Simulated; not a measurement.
Reactions of C₃H₄BF (`BCC#CF`).

Program: an electronic-structure code. Geometries: PBE0-D4/def2-TZVP. ΔE: electronic, gas phase. CCSD(T)/CBS adds triple-zeta CCSD(T) − MP2 to the extrapolated MP2 energy (def2 sets, frozen cores). This one scheme is used for every species. DFT in def2-TZVPP. Each species was taken in one conformer, which may not be the lowest.

```
                                     reaction  B2PLYP (kJ/mol)  r2SCAN-D4 (kJ/mol)  CCSD(T)/CBS(def2) (kJ/mol)
          `BCC#CF` + `CCl` → `FC#CCCCl` + BH₃               43                  47                          40
`BCC#CF` + `[SiH3]CS` → `BCSC[SiH3]` + `C#CF`               23                  20                          17
    `BCC#CF` + `OC(F)F` → `BCOC(F)F` + `C#CF`               73                  72                          73
              `BCC#CF` + H–F → `FC#CF` + `BC`              128                 125                         141
```

Largest T1 diagnostic: 0.013, for `C#CF`.

Wall times of runs on species here: PBE0-D4/def2-TZVP vibrational analysis (10 runs), 1.2 s to 2.1 min each. They ran on 2 to 4 threads of various AMD EPYC and Arm Neoverse processors (where recorded). Some shared hosts; development build.
